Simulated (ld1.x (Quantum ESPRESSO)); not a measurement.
**Pseudopotential generation for lutetium: TM, PBE, scalar-relativistic.**

| Property | Result |
| --- | --- |
| Element | lutetium (Lu) |
| Generator | ld1.x (Quantum ESPRESSO) 7.5 |
| Type | norm-conserving Troullier–Martins (Kleinman–Bylander form) |
| Functional | PBE |
| Relativity | scalar-relativistic |
| Frozen core | [Kr] 4d10 |
| Valence charge | 25 |
| Reference configuration | 4f14 5s2 5p6 5d1 6s2 6p0 |
| Partial waves | 5s (bound): rc 1.60 bohr; 5d (bound): rc 3.10 bohr; 4f (bound): rc 1.15 bohr; 5p (bound): rc 1.70 bohr |
| Local potential | the p channel |
| Core correction | a·sin(br)/r model core, default radius (core density twice the valence density) |

Occupied shells without a wave of their own: 6s. They enter only through the test configuration that unscreens the potential, and ld1.x also counts them in the model core charge.

Is a potential produced?

No. ld1.x (Quantum ESPRESSO) 7.5 stopped with "run_pseudo: Errors in PS-KS equation": the pseudo-atom solver did not find the valence states with the expected number of nodes, which is the usual sign of a ghost state. Before that it printed "Warning: n=2, l=0 expected 1 nodes, found 2".

Timing: the calculation behind this lasted 0.91 s of wall time on one thread (processor not recorded).
